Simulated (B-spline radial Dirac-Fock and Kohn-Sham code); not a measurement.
Z = 103 (lawrencium), transition energy 660 keV. The computed values come from a radial atomic solver: a Dirac-Hartree-Slater potential of the neutral atom with a Latter tail (no hole, which puts coefficients of high multipoles low close above an edge), finite nucleus with surface currents. Subshells that would emit electrons below 1 keV are left out.

Q: A pure transition shows α(K) = 0.135, L1/L2 = 0.388 and L1/L3 = 4.39. What is its multipolarity?
A. E3
B. M4
C. M3
D. M1
E. E4
F. M2
G. E1
H. E2

A: E. For comparison, α(K), L1/L2, L1/L3 are E1 0.00921, 4.21, 11.9; E2 0.0281, 0.847, 5.45; E3 0.0662, 0.505, 5.01; M1 0.240, 5.85, 360; M2 0.483, 4.95, 39.0; M3 0.794, 3.76, 8.49; M4 1.30, 3.01, 3.51.
